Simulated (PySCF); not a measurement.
Isomers of [C6H6N]- (charge -1), one GFN2-xTB conformer each. Single-point energies are computed at PBE0/pcSseg-1 (PySCF, gas phase, no added dispersion term), electronic only.

Question: Rank them by PBE0/pcSseg-1 energy, lowest first (kJ/mol).
A. `[CH2:1]=[N:2][c-:3]1[cH:4][cH:5][cH:6][cH:7]1` (charge -1) with C1–N2–C3–C4 180°
B. `[C-:1]#[C:2][C@@H:3]([C:4]#[N:5])[CH2:6][CH3:7]` (charge -1) with C2–C3–C6–C7 177°
C. `[CH2:1]=[CH:2][c:3]1[cH:4][cH:5][cH:6][n-:7]1` (charge -1) with C1–C2–C3–C4 0°

Answer: C (0.0), A (61.6), B (261.2).

GFN2-xTB itself gives, in the same order: 0.0, 37.2, 340.9. Both levels put the same isomer lowest; measured from each level's own lowest isomer, the values differ by up to 79.7 kJ/mol ([C-]#C[C@@H](C#N)CC: 340.9 against 261.2).

Time and hardware: 3 timed runs behind this (PBE0/pcSseg-1 NMR shielding; inputs of 13 atoms) needed 14 to 36 s of wall time each, on one thread of AMD EPYC 7R43 or Arm Neoverse V1. The hosts were shared with other jobs, which can slow a run.
